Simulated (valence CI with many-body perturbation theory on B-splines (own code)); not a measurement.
# Mc83+: input, log and results

Computed by valence CI with perturbative core correlation (CI+MBPT): four valence electrons over a frozen Dirac-Fock core [Ar] 3d10, radial functions for each j: 11 s, 11 p, 9 d, 7 f, 5 g, 2 h, 1 i, with the one-electron correlation potential Σ1 (screened to all orders), the two-electron term Σ2, the three-electron term Σ3, Breit, model QED; selected single and double excitations, second order for the rest (own B-spline code, finite nucleus).

Command, and the settings that its task file holds:

```sh
python run_cv.py task.json out
```

```
atom Mc  Z=115  mass_number=290  rms_radius_fm=6.1036
core [Ar] 3d10
valence 4s2 4p2
avg = 1
basis = L
breit = 1
cap = 40000
capref = 1200
cscale = 1
de = 0.0
dress = 1
eps = 2e-08
h = 0.27
hh = 1
l2 = 3
lcore = 6
maxit = 60
n2 = 5
natural = 1
nlev = 60
nno = [7, 7, 6, 5, 4, 2, 1]
nroot = 26
nsp = [4, 4, 3, 2, 1, 0, 0]
pt2 = 1
qed = 1
rpa = 1
s1 = 1
s2 = 1
s3 = 1
screen = 1
tol = 2e-05
```

Roughly how long does this run take on one core of Intel(R) Xeon(R) Platinum 8488C (Sapphire Rapids), and how much memory?

6 min on 1 thread of Intel(R) Xeon(R) Platinum 8488C (Sapphire Rapids), with other jobs on the host, peak memory 1.1 GiB.

Log. The first blocks belong to the next ion, which gives the ionisation energy. Fields: 2J, parity (1 odd), roots, reference size, generating configurations, candidates as configurations/state functions, variational space P, stored matrix elements, Davidson steps; e2 is the range of second-order energies in hartree. The first line gives the box (bohr), its intervals, the orbitals and the steps of their self-consistent field. Window is the range of levels sought, series limit the energy at which the first omitted orbital would enter, core excitation an estimate of the first excitation out of the core, left out the lowest levels not solved, and shifts from estimates the range by which levels moved from their first estimate, all in cm⁻¹.

```
rmax 1.8 intervals 54 orbitals 81 references ['4s2 4p2', '4s2 4p 4d', '4s 4p3', '4s2 4p 4f', '4s2 4d2'] scf 2 t 2.5
2J=1 par=1 roots 2 ref 23 generators 2 cand 2883/4179 P 1719/2583 nnz 1.3e+06 it 5
2J=1 par=1 roots 2 ref 23 generators 4 cand 3599/5449 P 2132/3237 nnz 1.9e+06 it 4
   second order: generators 9 cand 4375/6743 e2 -0.00001 -0.00000
reference levels 766, estimated 333, window 23952476 1/cm; series limit 44573725, core excitation 33945123
2J=0 par=0 roots 8 ref 39 generators 11 cand 22831/41172 P 5116/7998 nnz 4.3e+06 it 6
2J=0 par=0 roots 8 ref 39 generators 20 cand 26143/52710 P 9543/16176 nnz 1.5e+07 it 6
   second order: generators 29 cand 24409/49747 e2 -0.00004 -0.00000
2J=2 par=0 roots 12 ref 80 generators 11 cand 28274/121012 P 2542/7990 nnz 5.6e+06 it 7
2J=2 par=0 roots 12 ref 80 generators 22 cand 34145/166220 P 10335/39994 nnz 9.4e+07 it 8
   second order: generators 37 cand 37642/181379 e2 -0.00012 -0.00003
2J=4 par=0 roots 18 ref 114 generators 19 cand 33281/209188 P 2490/7999 nnz 5.9e+06 it 9
2J=4 par=0 roots 18 ref 114 generators 31 cand 35129/253885 P 9209/39989 nnz 9.2e+07 it 9
   second order: generators 43 cand 32558/254629 e2 -0.00082 -0.00015
2J=4 par=1 roots 12 ref 71 generators 14 cand 30188/174110 P 2394/7998 nnz 5.8e+06 it 6
2J=4 par=1 roots 12 ref 71 generators 24 cand 32273/209884 P 9523/39994 nnz 9.6e+07 it 8
   second order: generators 40 cand 27995/210412 e2 -0.00047 -0.00007
2J=2 par=1 roots 10 ref 60 generators 13 cand 29836/133453 P 2901/7998 nnz 5.5e+06 it 6
2J=2 par=1 roots 10 ref 60 generators 24 cand 31317/153662 P 10741/36287 nnz 7.9e+07 it 6
   second order: generators 36 cand 24901/134993 e2 -0.00019 -0.00001
2J=6 par=1 roots 9 ref 60 generators 14 cand 31995/214429 P 2585/7998 nnz 5.2e+06 it 5
2J=6 par=1 roots 9 ref 60 generators 22 cand 32403/241359 P 9259/39999 nnz 9.1e+07 it 5
   second order: generators 38 cand 28580/248094 e2 -0.00056 -0.00017
2J=6 par=0 roots 13 ref 99 generators 11 cand 26128/176803 P 2092/7998 nnz 6.2e+06 it 8
2J=6 par=0 roots 13 ref 99 generators 21 cand 32746/264899 P 7843/40000 nnz 9.6e+07 it 10
   second order: generators 31 cand 29880/261879 e2 -0.00061 -0.00031
2J=8 par=0 roots 8 ref 82 generators 11 cand 28344/201807 P 2353/7999 nnz 6e+06 it 5
2J=8 par=0 roots 8 ref 82 generators 19 cand 31628/262481 P 8068/39995 nnz 1e+08 it 7
   second order: generators 31 cand 31599/284365 e2 -0.00042 -0.00017
2J=8 par=1 roots 3 ref 39 generators 7 cand 25281/170596 P 1996/7995 nnz 6.3e+06 it 6
2J=8 par=1 roots 3 ref 39 generators 7 cand 23306/162640 P 6657/31074 nnz 7.4e+07 it 6
   second order: generators 16 cand 28456/215361 e2 -0.00022 -0.00005
2J=0 par=1 roots 5 ref 23 generators 9 cand 21924/36373 P 5138/7999 nnz 4.8e+06 it 5
2J=0 par=1 roots 5 ref 23 generators 15 cand 23469/43652 P 7708/12084 nnz 9.4e+06 it 5
   second order: generators 25 cand 30963/57636 e2 -0.00003 -0.00002
2J=10 par=0 roots 2 ref 47 generators 3 cand 13861/84253 P 2087/8000 nnz 7.8e+06 it 5
2J=10 par=0 roots 2 ref 47 generators 7 cand 18268/134306 P 5137/24880 nnz 6e+07 it 5
   second order: generators 11 cand 22136/176430 e2 -0.00010 -0.00008
2J=10 par=1 roots 1 ref 18 generators 4 cand 21280/141760 P 2332/7998 nnz 6.2e+06 it 5
2J=10 par=1 roots 1 ref 18 generators 7 cand 24737/187402 P 5863/27451 nnz 5.6e+07 it 5
   second order: generators 14 cand 25486/189995 e2 -0.00018 -0.00018
left out: unestimated 30822645, estimated 26186452, shifts from estimates -264 to 1110
operators 5.4
```

The Davidson iterations converged.

The last digits are not significant, and no measured levels were compared; by estimate large intervals hold to a few tenths of a per cent, small ones and those within an open d or f shell to about a per cent. The start configuration was taken from a lighter ion of the sequence.

* Valence energy: -1261.959 hartree
* Ionisation energy: 8305.2 eV
* Reference configurations for the orbitals: 4s2 4p2, 4s2 4p 4d, 4s 4p3, 4s2 4p 4f, 4s2 4d2
* Radial orbitals: 81
* Box radius: 1.778 bohr
* Largest variational space: 40000
* Lowest levels: (4s^2 4p1/2^2) J=0 0.00, (4s^2 4p1/2 4p3/2) J=1 8989.0, (4s^2 4p1/2 4p3/2) J=2 9044.5, (4s 4p1/2^2 4p3/2) J=2 10744, (4s 4p1/2^2 4p3/2) J=1 10945, (4s^2 4p1/2 4d3/2) J=2 11463, (4s^2 4p1/2 4d3/2) J=1 11757, (4s^2 4p1/2 4d5/2) J=2 13182, (4s^2 4p1/2 4d5/2) J=3 13204, (4s 4p1/2^2 4d3/2) J=1 13237, (4s 4p1/2^2 4d3/2) J=2 13302, (4s 4p1/2^2 4d5/2) J=3 14919, (4s 4p1/2^2 4d5/2) J=2 15039, (4s^2 4p1/2 4f5/2) J=3 15758 × 10³ cm⁻¹

Levels are named by their leading jj configuration (3d3/2^4 stands for four electrons in 3d with j = 3/2), which in mixed levels can hold well under half, so a name can repeat and another be missing.
